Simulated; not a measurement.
The numbers below are computed, except where a source is named.
Tc, configuration [Ar] 3d10 4s2 4p5.75 4d5 5s2 6s0.25 (fractional occupations, a model configuration).

Code: a radial shooting solver on a logarithmic mesh with Libxc functionals. Model: scalar-relativistic Kohn-Sham, exchange-only B88, spin-polarised, spherical densities, point nucleus; open shells are filled with parallel spins first (spin-orbit coupling, left out, can overturn this in heavy ions).

Energy parts (Ry):
total: -8567.61106
kinetic: 8850.83041
electron-nucleus: -20647.73630
Hartree: 3482.75197
exchange: -253.45714

Orbitals (lengths in bohr, moments of r in powers of bohr; r(90%) holds 90 % of the orbital's charge):
| orbital | occ. | eigenvalue (Ry) | r(90%) | <r^2> | <1/r> | <r^4> |
|---|---|---|---|---|---|---|
| 1s up | 1 | -1534.218 | 0.0614 | 0.001586 | 44.71 | 6.517e-06 |
| 1s down | 1 | -1534.215 | 0.0614 | 0.001586 | 44.71 | 6.517e-06 |
| 2s up | 1 | -218.9845 | 0.231 | 0.02638 | 10.08 | 0.001197 |
| 2s down | 1 | -218.9347 | 0.231 | 0.02637 | 10.09 | 0.001197 |
| 2p up | 3 | -196.0179 | 0.212 | 0.02076 | 9.794 | 0.0008575 |
| 2p down | 3 | -195.9789 | 0.212 | 0.02076 | 9.795 | 0.0008571 |
| 3s up | 1 | -38.20269 | 0.614 | 0.1978 | 3.479 | 0.06048 |
| 3s down | 1 | -38.17173 | 0.613 | 0.1977 | 3.479 | 0.06033 |
| 3p up | 3 | -30.66882 | 0.629 | 0.2018 | 3.311 | 0.06632 |
| 3p down | 3 | -30.63385 | 0.628 | 0.2016 | 3.311 | 0.06605 |
| 3d up | 5 | -18.47444 | 0.637 | 0.1913 | 3.082 | 0.07052 |
| 3d down | 5 | -18.42343 | 0.636 | 0.1909 | 3.082 | 0.06989 |
| 4s up | 1 | -5.59370 | 1.54 | 1.269 | 1.290 | 2.431 |
| 4s down | 1 | -5.29948 | 1.53 | 1.252 | 1.304 | 2.376 |
| 4p up | 3 | -3.53615 | 1.73 | 1.573 | 1.149 | 3.917 |
| 4p down | 2.75 | -3.22026 | 1.73 | 1.557 | 1.160 | 3.883 |
| 4d up | 5 | -0.67564 | 2.64 | 3.325 | 0.8100 | 22.30 |
| 5s up | 1 | -0.45746 | 4.62 | 11.02 | 0.4161 | 197.9 |
| 4d down | 0 | -0.36634 | 2.99 | 4.076 | 0.7740 | 40.39 |
| 5s down | 1 | -0.33148 | 5.29 | 14.15 | 0.3633 | 336.1 |
| 6s up | 0.25 | -0.04623 | 17.3 | 156.8 | 0.1031 | 38130 |

The highest occupied level is 6s up at -0.629 eV. The configuration is held as typed, so some empty levels lie below it. Spin moment in Bohr magnetons: 5.5.

The calculation behind this needed 0.23 s of wall time on one thread (processor not recorded).
